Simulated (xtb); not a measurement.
xtb input:

```bash
xtb mol.xyz --gfn 2 --ohess tight --chrg 1 --uhf 0
```
mol.xyz:
```
17

C      0.15414985    -1.89325851    -0.27552925
C     -0.23733748    -0.43762562    -0.17458264
O      0.90986472     0.33346250     0.30337021
C      1.09020917     0.34647244     1.68685116
O     -0.72301934     0.00357539    -1.44215527
C     -1.18437767     1.36291794    -1.38091178
H      0.39816603    -2.36114590     0.66090018
H     -0.69959385    -2.48457026    -0.67977564
H      0.93664170    -2.02328954    -0.95262641
H     -1.10726271    -0.31801313     0.60308694
H      1.26919313    -0.70791682     2.04911742
H      0.17405978     0.72585933     2.20702100
H      1.91998442     0.92035077     1.89269530
H     -2.03328806     1.45931328    -0.71857999
H     -1.54747101     1.61391815    -2.37087100
H     -0.35824242     2.08290881    -1.17811066
H      1.00112617     1.24077560    -0.19115141
```

### Question
What final total energy does it print?

### Answer
-21.83585 Eh (GFN2-xTB).
